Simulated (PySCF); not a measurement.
Members of one series of related molecules.

All values: PBE0/pcSseg-1 (PySCF) at GFN2-xTB geometries, gas phase, one conformer each.

(1) Rank by the highest IAO charge on any atom, highest value first.
A. `C[Si@@H]([SiH3])COCO[SiH3]`
B. `CC(=O)COC[Si@H](C)[SiH3]`
C. `C[Si@H]([SiH3])COCC(F)(F)F`

(2) Rank by LUMO energy, highest first.
A. `C[Si@@H]([SiH3])COCC=O`
B. `CC(=O)COC[Si@H](C)[SiH3]`
C. `N#CCCOC[Si@H]([SiH3])C`
D. `C[Si@@H]([SiH3])COCO[SiH3]`
E. `O(C[Si@@H](C)[SiH3])CN=C`
F. `CCOC[Si@H](C)[SiH3]`

(3) Rank by HOMO energy, lowest first.
A. `CCCOC[Si@@H](C)[SiH3]`
B. `C[Si@@H]([SiH3])COCC=O`
C. `C[Si@@H]([SiH3])COCC(Cl)Cl`
D. `C[Si@H]([SiH3])COCC(F)(F)F`
E. `C[Si@H]([SiH3])COCF`
F. `[SiH3][Si@@H](C)COCC(C)=O`

## Answers

(1) A (+0.871 e), C (+0.788 e), B (+0.638 e).

(2) F (0.37 eV), D (0.22 eV), C (0.03 eV), E (-0.30 eV), B (-0.68 eV), A (-1.00 eV).

(3) E (-8.29 eV), D (-8.11 eV), C (-7.95 eV), A (-7.52 eV), B (-7.38 eV), F (-7.05 eV).

All values together:

```json
{"SMILES": "CC(=O)COC[Si@H](C)[SiH3]", "formula": "C5H14O2Si2", "μ (D)": "2.07", "HOMO (eV)": "-7.05", "LUMO (eV)": "-0.68", "lowest IAO charge (e)": "-0.700 (C)", "highest IAO charge (e)": "+0.638 (Si)", "lowest Hirshfeld charge (e)": "-0.238 (O)", "highest Hirshfeld charge (e)": "+0.285 (Si)"}
{"SMILES": "C[Si@@H]([SiH3])COCCC#N", "formula": "C5H13NOSi2", "μ (D)": "3.90", "HOMO (eV)": "-8.06", "LUMO (eV)": "0.03", "lowest IAO charge (e)": "-0.706 (C)", "highest IAO charge (e)": "+0.637 (Si)", "lowest Hirshfeld charge (e)": "-0.230 (N)", "highest Hirshfeld charge (e)": "+0.287 (Si)"}
{"SMILES": "C[Si@@H]([SiH3])COCO[SiH3]", "formula": "C3H14O2Si3", "μ (D)": "1.89", "HOMO (eV)": "-8.01", "LUMO (eV)": "0.22", "lowest IAO charge (e)": "-0.706 (C)", "highest IAO charge (e)": "+0.871 (Si)", "lowest Hirshfeld charge (e)": "-0.223 (O)", "highest Hirshfeld charge (e)": "+0.386 (Si)"}
{"SMILES": "C/N=C\\COC[Si@H](C)[SiH3]", "formula": "C5H15NOSi2", "μ (D)": "2.09", "HOMO (eV)": "-6.73", "LUMO (eV)": "-0.04", "lowest IAO charge (e)": "-0.701 (C)", "highest IAO charge (e)": "+0.642 (Si)", "lowest Hirshfeld charge (e)": "-0.211 (C)", "highest Hirshfeld charge (e)": "+0.285 (Si)"}
{"SMILES": "C[Si@H]([SiH3])COCS[SiH3]", "formula": "C3H14OSSi3", "μ (D)": "1.37", "HOMO (eV)": "-7.06", "LUMO (eV)": "0.11", "lowest IAO charge (e)": "-0.701 (C)", "highest IAO charge (e)": "+0.640 (Si)", "lowest Hirshfeld charge (e)": "-0.211 (C)", "highest Hirshfeld charge (e)": "+0.291 (Si)"}
{"SMILES": "C[Si@H]([SiH3])COCC(F)(F)F", "formula": "C4H11F3OSi2", "μ (D)": "1.89", "HOMO (eV)": "-8.11", "LUMO (eV)": "0.12", "lowest IAO charge (e)": "-0.706 (C)", "highest IAO charge (e)": "+0.788 (C)", "lowest Hirshfeld charge (e)": "-0.211 (C)", "highest Hirshfeld charge (e)": "+0.288 (Si)"}
{"SMILES": "C[Si@@H]([SiH3])COCC(Cl)Cl", "formula": "C4H12Cl2OSi2", "μ (D)": "1.68", "HOMO (eV)": "-7.95", "LUMO (eV)": "-0.10", "lowest IAO charge (e)": "-0.707 (C)", "highest IAO charge (e)": "+0.638 (Si)", "lowest Hirshfeld charge (e)": "-0.211 (C)", "highest Hirshfeld charge (e)": "+0.286 (Si)"}
{"SMILES": "C[Si@@H]([SiH3])COCC=O", "formula": "C4H12O2Si2", "μ (D)": "2.36", "HOMO (eV)": "-7.38", "LUMO (eV)": "-1.00", "lowest IAO charge (e)": "-0.702 (C)", "highest IAO charge (e)": "+0.639 (Si)", "lowest Hirshfeld charge (e)": "-0.222 (O)", "highest Hirshfeld charge (e)": "+0.286 (Si)"}
{"SMILES": "C=NCOC[Si@@H](C)[SiH3]", "formula": "C4H13NOSi2", "μ (D)": "0.89", "HOMO (eV)": "-7.18", "LUMO (eV)": "-0.30", "lowest IAO charge (e)": "-0.701 (C)", "highest IAO charge (e)": "+0.641 (Si)", "lowest Hirshfeld charge (e)": "-0.211 (C)", "highest Hirshfeld charge (e)": "+0.284 (Si)"}
{"SMILES": "CCOC[Si@H](C)[SiH3]", "formula": "C4H14OSi2", "μ (D)": "1.79", "HOMO (eV)": "-7.52", "LUMO (eV)": "0.37", "lowest IAO charge (e)": "-0.701 (C)", "highest IAO charge (e)": "+0.636 (Si)", "lowest Hirshfeld charge (e)": "-0.212 (C)", "highest Hirshfeld charge (e)": "+0.284 (Si)"}
{"SMILES": "CCCOC[Si@@H](C)[SiH3]", "formula": "C5H16OSi2", "μ (D)": "1.75", "HOMO (eV)": "-7.52", "LUMO (eV)": "0.37", "lowest IAO charge (e)": "-0.702 (C)", "highest IAO charge (e)": "+0.636 (Si)", "lowest Hirshfeld charge (e)": "-0.212 (C)", "highest Hirshfeld charge (e)": "+0.284 (Si)"}
{"SMILES": "C[Si@H]([SiH3])COCF", "formula": "C3H11FOSi2", "μ (D)": "2.15", "HOMO (eV)": "-8.29", "LUMO (eV)": "0.25", "lowest IAO charge (e)": "-0.702 (C)", "highest IAO charge (e)": "+0.638 (Si)", "lowest Hirshfeld charge (e)": "-0.211 (C)", "highest Hirshfeld charge (e)": "+0.286 (Si)"}
```

Conformers: `[CH3:1][C:2](=[O:3])[CH2:4][O:5][CH2:6][Si@H:7]([CH3:8])[SiH3:9]` with C1–C2–C4–O5 40°, C2–C4–O5–C6 75°, C4–O5–C6–Si7 -178°, O5–C6–Si7–C8 -53°; `[CH3:1][Si@@H:2]([SiH3:3])[CH2:4][O:5][CH2:6][CH2:7][C:8]#[N:9]` with C1–Si2–C4–O5 -158°, Si2–C4–O5–C6 169°, C4–O5–C6–C7 76°, O5–C6–C7–C8 176°; `[CH3:1][Si@@H:2]([SiH3:3])[CH2:4][O:5][CH2:6][O:7][SiH3:8]` with C1–Si2–C4–O5 -152°, Si2–C4–O5–C6 -179°, C4–O5–C6–O7 67°, O5–C6–O7–Si8 169°; `[CH3:1]/[N:2]=[CH:3]\[CH2:4][O:5][CH2:6][Si@H:7]([CH3:8])[SiH3:9]` with N2–C3–C4–O5 -172°, C3–C4–O5–C6 75°, C4–O5–C6–Si7 -178°, O5–C6–Si7–C8 -56°; `[CH3:1][Si@H:2]([SiH3:3])[CH2:4][O:5][CH2:6][S:7][SiH3:8]` with C1–Si2–C4–O5 59°, Si2–C4–O5–C6 178°, C4–O5–C6–S7 -74°, O5–C6–S7–Si8 -61°; `[CH3:1][Si@H:2]([SiH3:3])[CH2:4][O:5][CH2:6][C:7]([F:8])([F:9])[F:10]` with C1–Si2–C4–O5 172°, Si2–C4–O5–C6 -171°, C4–O5–C6–C7 -68°; `[CH3:1][Si@@H:2]([SiH3:3])[CH2:4][O:5][CH2:6][CH:7]([Cl:8])[Cl:9]` with C1–Si2–C4–O5 -157°, Si2–C4–O5–C6 179°, C4–O5–C6–C7 -84°, O5–C6–C7–Cl8 -153°; `[CH3:1][Si@@H:2]([SiH3:3])[CH2:4][O:5][CH2:6][CH:7]=[O:8]` with C1–Si2–C4–O5 -74°, Si2–C4–O5–C6 -173°, C4–O5–C6–C7 76°, O5–C6–C7–O8 -164°; `[CH2:1]=[N:2][CH2:3][O:4][CH2:5][Si@@H:6]([CH3:7])[SiH3:8]` with C1–N2–C3–O4 12°, N2–C3–O4–C5 80°, C3–O4–C5–Si6 -179°, O4–C5–Si6–C7 61°; `[CH3:1][CH2:2][O:3][CH2:4][Si@H:5]([CH3:6])[SiH3:7]` with C1–C2–O3–C4 -178°, C2–O3–C4–Si5 175°, O3–C4–Si5–C6 90°; `[CH3:1][CH2:2][CH2:3][O:4][CH2:5][Si@@H:6]([CH3:7])[SiH3:8]` with C1–C2–C3–O4 -179°, C2–C3–O4–C5 177°, C3–O4–C5–Si6 -176°, O4–C5–Si6–C7 -90°; `[CH3:1][Si@H:2]([SiH3:3])[CH2:4][O:5][CH2:6][F:7]` with C1–Si2–C4–O5 74°, Si2–C4–O5–C6 176°, C4–O5–C6–F7 -71°.

Timing: 12 timed runs behind this (PBE0/pcSseg-1 NMR shielding; inputs of 18 to 24 atoms) took 56 s to 2 min of wall time each (median 96 s), on one thread of Arm Neoverse N1 or Arm Neoverse V1. The hosts were shared with other jobs, which can slow a run.
